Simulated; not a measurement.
Bh3+, 104 electrons, occupied as [Hg] 5f14 6p5.75 6d4 7p0.25 (fractional occupations, a model configuration).

Calculated with a radial shooting solver on a logarithmic mesh with Libxc functionals: scalar-relativistic Kohn-Sham, XLYP, spin-unpolarised, spherical densities, finite nucleus; Fermi nuclear charge, rms radius 5.97 fm (estimated from 0.836 A^(1/3) + 0.57 fm).

Energy parts (eV):
| part | energy |
|---|---|
| total | -1128746.43 |
| kinetic | 1439666.30 |
| electron-nucleus | -2956353.77 |
| Hartree | 405014.95 |
| exchange-correlation | -17073.90 |

Orbitals (lengths in bohr, moments of r in powers of bohr; <r^-3> diverges for s and p1/2; r(max) is where P^2 peaks):
orbital,occ.,eigenvalue (eV),r(max),<r^-3>
1s,2,-169916.4,0.005939,-
2s,2,-33852.17,0.03747,-
2p,6,-26244.98,0.03389,93270
3s,2,-8971.529,0.1077,-
3p,6,-6926.586,0.1147,24060
3d,10,-5559.569,0.09466,2257
4s,2,-2511.034,0.2385,-
4p,6,-1847.861,0.2632,6834
4d,10,-1327.051,0.2657,600.6
4f,14,-824.9901,0.2250,140.4
5s,2,-638.4744,0.4789,-
5p,6,-421.0040,0.5430,1874
5d,10,-236.0446,0.6001,142.2
5f,14,-66.5457,0.6856,21.63
6s,2,-127.7735,0.9742,-
6p,5.75,-73.5421,1.185,329.7
6d,4,-31.8338,1.589,14.00
7p,0.25,-21.4703,2.939,49.40

The highest occupied level is 7p at -21.470 eV. The density falls to 0.001 e/bohr^3 at r = 3.83 bohr.

Time and hardware: the calculation behind this took 0.21 s on one thread (processor not recorded).
